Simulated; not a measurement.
Correlation energies from several functionals, in hartree. Species: F5+ [He] 2s2; P4+ [Ne] 3s1; Am+ [Rn] 5f7 7s1; Si4+ [Ne]; Re2+ [Xe] 4f14 5d5. All-electron calculation, non-relativistic Kohn-Sham, PBE, spin-polarised, spherical densities, point nucleus. Program: a radial shooting solver on a logarithmic mesh with Libxc functionals. Every spin shell is full or empty, so the densities are truly spherical. Functionals are evaluated on that one density, not self-consistently.

functional        F5+       P4+      Am+      Si4+     Re2+
PW92         -0.32141  -0.93642  -9.9795  -0.87683  -7.5885
PZ           -0.32075  -0.93355  -9.9830  -0.87417  -7.5879
Chachiyo     -0.31552  -0.92096  -9.8689  -0.86204  -7.5005
LYP          -0.12681  -0.46530  -5.1313  -0.42900  -3.9382
AM05         -0.28207  -0.84554  -9.4390  -0.79173  -7.1470
TPSS         -0.10444  -0.40857  -5.9457  -0.39323  -4.4299
r2SCAN       -0.10548  -0.40933  -6.0244  -0.38205  -4.4892
B95          -0.13852  -0.49680  -7.4330  -0.46968  -5.4948
Tao-Mo      -0.080919  -0.36944  -5.8346  -0.35367  -4.3315

Run times: 5 timed runs behind this took 0.13 to 0.47 s of wall time each (median 0.18 s), on one thread (processor not recorded).
